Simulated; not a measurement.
Reactions of FH₄PSi (`F[SiH2]P`).

Isolated molecules relaxed with PBE0-D4/def2-TZVP; ΔE leaves out vibrations. CCSD(T)/CBS adds triple-zeta CCSD(T) − MP2 to the extrapolated MP2 energy (def2 sets, frozen cores). This one scheme is used for every species. def2 core potentials past Kr. For Se, Te outer-core shells are correlated without core-valence functions, which leaves a few kJ/mol of doubt a bond. Scalar relativity is left out up to krypton. Each species was taken in one conformer, which may not be the lowest.

```
                                             reaction  CCSD/CBS(def2) (kcal/mol)  CCSD(T)/CBS(def2) (kcal/mol)
             `F[SiH2]P` + H₂Se → `P[SiH2][SeH]` + H–F                       15.2                          14.3
      `F[SiH2]P` + `N=C(N)S` → `N=C(S)N[SiH2]F` + PH₃                      -13.0                         -12.8
    `F[SiH2]P` + `O[SiH2]O` → `O[SiH2]O[SiH2]F` + PH₃                      -27.5                         -26.6
                  `F[SiH2]P` + NH₃ → `N[SiH2]P` + H–F                       20.6                          20.2
    `F[SiH2]P` + `N[SiH2]S` → `N[SiH2]S[SiH2]F` + PH₃                      -13.8                         -14.1
              `F[SiH2]P` + CH₃NH₂ → `NC[SiH2]P` + H–F                       33.6                          32.6
        `F[SiH2]P` + silanol → `[SiH3]OP` + `F[SiH3]`                        7.2                           8.0
      `F[SiH2]P` + `N[SiH3]` → `[SiH3]NP` + `F[SiH3]`                        8.1                           8.5
`F[SiH2]P` + `C1N[SiH2]1` → `PN1C[SiH2]1` + `F[SiH3]`                        5.3                           5.8
             `F[SiH2]P` + H₂Te → `F[SiH2][TeH]` + PH₃                      -10.5                         -10.5
```

Largest T1 diagnostic: 0.014, for `N=C(N)S`.

Wall-clock times of runs on species here (2 to 12 atoms): PBE0-D4/def2-TZVP relaxation (24 runs), 0.76 to 63 s each; PBE0-D4/def2-TZVP vibrational analysis (21 runs), 1.2 s to 3.1 min each. They ran on 2 to 4 threads of various AMD EPYC, Arm Neoverse and Intel Xeon processors (where recorded). Some hosts were shared, and the program was a development build.
